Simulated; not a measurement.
Results of a calculation; reference values are marked as such.
Polarisability of the berkelium ion Bk3+, [Rn] 5f8, at imaginary frequency. Code: a radial shooting solver on a logarithmic mesh with Libxc functionals. Model: scalar-relativistic Kohn-Sham, LDA (Slater exchange, VWN5 correlation), spin-polarised, spherical densities, finite nucleus; open shells are filled with parallel spins first (spin-orbit coupling, left out, can overturn this in heavy ions); Fermi nuclear charge, rms radius 5.82 fm (estimated from 0.836 A^(1/3) + 0.57 fm). Response by self-consistent Sternheimer equations with the Hartree and adiabatic LDA kernel, the relativistic mass of each level held fixed and spin-orbit coupling left out.

w (hartree),alpha1(iw) (bohr^3)
0.00266,8.047
0.0143,8.044
0.0360,8.027
0.0697,7.973
0.118,7.846
0.186,7.598
0.280,7.191
0.413,6.607
0.605,5.830
0.892,4.826
1.35,3.607
2.12,2.333
3.59,1.241
6.94,0.4873
17.5,0.1112

Static values: alpha1 = 8.047 bohr^3 (1.192 angstrom^3; uncoupled 17.47). C6 = 57.77, triple-dipole C9 = 311.7 atomic units. One-pole (London) frequency 4 C6 / (3 alpha1^2) = 1.189 hartree, against 1.106 for minus the highest occupied eigenvalue.

Cost: the run behind this took 1.9 s on one thread (processor not recorded).
